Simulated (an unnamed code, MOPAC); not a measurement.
(HSiO1.5)4 cage, tetrahedron, neutral singlet in the gas phase. 

Cartesian coordinates (Å):
```xyz
14

Si     1.0108     1.0108     1.0108
Si     1.0108    -1.0108    -1.0108
Si    -1.0108     1.0108    -1.0108
Si    -1.0108    -1.0108     1.0108
O      1.9118     0.0000     0.0000
O      0.0000     1.9118     0.0000
O      0.0000     0.0000     1.9118
O      0.0000     0.0000    -1.9118
O      0.0000    -1.9118     0.0000
O     -1.9118     0.0000     0.0000
H      1.8640     1.8640     1.8640
H      1.8640    -1.8640    -1.8640
H     -1.8640     1.8640    -1.8640
H     -1.8640    -1.8640     1.8640
```
Charge 0, spin multiplicity 1.

All levels are single points at this geometry (PBE-D3(BJ)/def2-SVP); Pople sets use spherical d functions. Orbital energies aren't observables, and empty levels follow the basis.

```csv
level,HOMO (eV),LUMO (eV),gap (eV),dipole (D),"vertical IE, Delta-SCF (eV)"
PBE-D3(BJ)/def2-SVP in the unnamed code,-7.65,-0.21,7.44,0.00,10.48
PBE0-D3(BJ)/def2-SVP in the unnamed code,-9.45,0.73,10.18,0.00,11.37
AM1 in MOPAC,-11.63,0.36,12.00,0.00,–
PM3 in MOPAC,-8.90,1.58,10.48,0.00,–
PM6 in MOPAC,-12.05,-0.20,11.85,0.00,–
PM7 in MOPAC,-11.79,-0.96,10.83,0.00,–
```

The unnamed code is a program for electronic structure.
